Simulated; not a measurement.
The numbers below are computed, except where a source is named.
Species: the rubidium ion Rb4+. Configuration: [Ar] 3d10 4s2 4p2 4f1 (not the ground configuration).

Level of theory: Dirac Kohn-Sham, RPBE, spin-unpolarised, spherical densities, finite nucleus; open shells fill j = l - 1/2 first; Fermi nuclear charge, rms radius 4.2036 fm (a radial shooting solver on a logarithmic mesh with Libxc functionals).

Energy parts (eV):
total: -80967.616
kinetic: 83283.085
electron-nucleus: -193573.332
Hartree: 32020.538
exchange-correlation: -2697.908

Orbitals (lengths in bohr, moments of r in powers of bohr):
\begin{tabular}{lrrr}
orbital & occ. & eigenvalue (eV) & <r> \\ \hline
1s1/2 & 2 & -15091.72 & 0.04029 \\
2s1/2 & 2 & -2068.758 & 0.1775 \\
2p1/2 & 2 & -1881.888 & 0.1522 \\
2p3/2 & 4 & -1821.082 & 0.1563 \\
3s1/2 & 2 & -358.1302 & 0.5094 \\
3p1/2 & 2 & -291.1231 & 0.5103 \\
3p3/2 & 4 & -281.9555 & 0.5206 \\
3d3/2 & 4 & -164.7845 & 0.5189 \\
3d5/2 & 6 & -163.2176 & 0.5225 \\
4s1/2 & 2 & -83.7382 & 1.341 \\
4p1/2 & 2 & -66.1723 & 1.469 \\
4p3/2 & 0 & -64.9253 & 1.492 \\
4d3/2 & 0 & -39.0562 & 1.899 \\
4d5/2 & 0 & -38.9064 & 1.907 \\
4f5/2 & 1 & -19.7113 & 3.059 \\
4f7/2 & 0 & -19.7089 & 3.060 \\
5s1/2 & 0 & -32.3573 & 2.917 \\
5p1/2 & 0 & -27.0534 & 3.259 \\
5p3/2 & 0 & -26.7408 & 3.296 \\
5f5/2 & 0 & -11.8481 & 5.704 \\
5f7/2 & 0 & -11.8467 & 5.705 \\
\end{tabular}

The highest occupied level is 4f5/2 at -19.711 eV. The configuration is held as typed, so some empty levels lie below it. Summed over all electrons, <r^2> = 25.72 bohr^2, which gives a Langevin (diamagnetic) susceptibility term of -20.4 x 10^-6 cm^3/mol.

The run behind this took 0.12 s of wall time on one thread (processor not recorded).
